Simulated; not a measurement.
Species: the lanthanum ion La2+. Configuration: [Kr] 4d10 5s2 5p5.5 5d1 6d0.5 (fractional occupations, a model configuration).

Calculated with a radial shooting solver on a logarithmic mesh with Libxc functionals: scalar-relativistic Kohn-Sham, r2SCAN, spin-polarised, spherical densities, finite nucleus; open shells are filled with parallel spins first (spin-orbit coupling, left out, can overturn this in heavy ions); meta-GGA in the generalised Kohn-Sham scheme; Fermi nuclear charge, rms radius 4.855 fm.

Energy parts (hartree):
total: -8492.8047
kinetic: 8983.2572
electron-nucleus: -20517.9898
Hartree: 3245.1286
exchange-correlation: -203.2007

Orbitals (lengths in bohr, moments of r in powers of bohr):
orbital  occ.  eigenvalue (hartree)      <r^4>
1s up       1             -1427.003  1.921e-06
1s down     1             -1427.002  1.921e-06
2s up       1             -228.3837  0.0003188
2s down     1             -228.3809  0.0003188
2p up       3             -204.6387  0.0002331
2p down     3             -204.6358  0.0002331
3s up       1             -49.60124    0.01300
3s down     1             -49.59991    0.01300
3p up       3             -41.97445    0.01363
3p down     3             -41.97256    0.01362
3d up       5             -31.02790    0.01147
3d down     5             -31.02499    0.01147
4s up       1             -10.61551     0.3384
4s down     1             -10.60982     0.3387
4p up       3              -8.11980     0.4449
4p down     3              -8.11467     0.4447
4d up       5              -4.49671     0.7617
4d down     5              -4.49067     0.7573
5s up       1              -2.07250      10.67
5s down     1              -2.03591      10.50
5p up       3              -1.44220      18.54
5p down   2.5              -1.39764      18.07
5d up       1              -0.63864      77.59
5d down     0              -0.57327      73.37
6d up     0.5              -0.25409       2668

The highest occupied level is 6d up at -6.914 eV. The configuration is held as typed, so some empty levels lie below it. The electron density at the nucleus is 3.646e+05 e/bohr^3 (large components only). The density falls to 0.001 e/bohr^3 at r = 3.89 bohr. The spin density at the nucleus is -2.152 e/bohr^3 (1s -0.239, 2s -0.133, 3s 0.191, 4s 0.876, 5s -2.847). Spin moment in Bohr magnetons: 2.

The run behind this took 0.22 s of wall time on one thread (processor not recorded).
